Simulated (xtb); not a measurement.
CH8ClN3Si, SMILES C([Si](N)(Cl)N)N. All values are semi-empirical tight-binding results from xtb (GFN2-xTB unless named), good for trends rather than for accurate numbers. Geometry: GFN2-xTB. This is a generated structure with no PubChem entry under its InChIKey; it may be hypothetical. The values are those of a single conformer.

Computed properties:
- orbital gap: 5.72 eV
- dipole moment: 3.37 D
- zero-point energy: 66.9 kcal/mol
- G − E(el) at 298.15 K (modified RRHO): 45.1 kcal/mol
- static polarisability (D4 model): 84.8 bohr³
- solvation energy, GFN2-xTB/ALPB(water): -8.5 kcal/mol
- solvation energy, GFN2-xTB/ALPB(acetonitrile): -8.5 kcal/mol
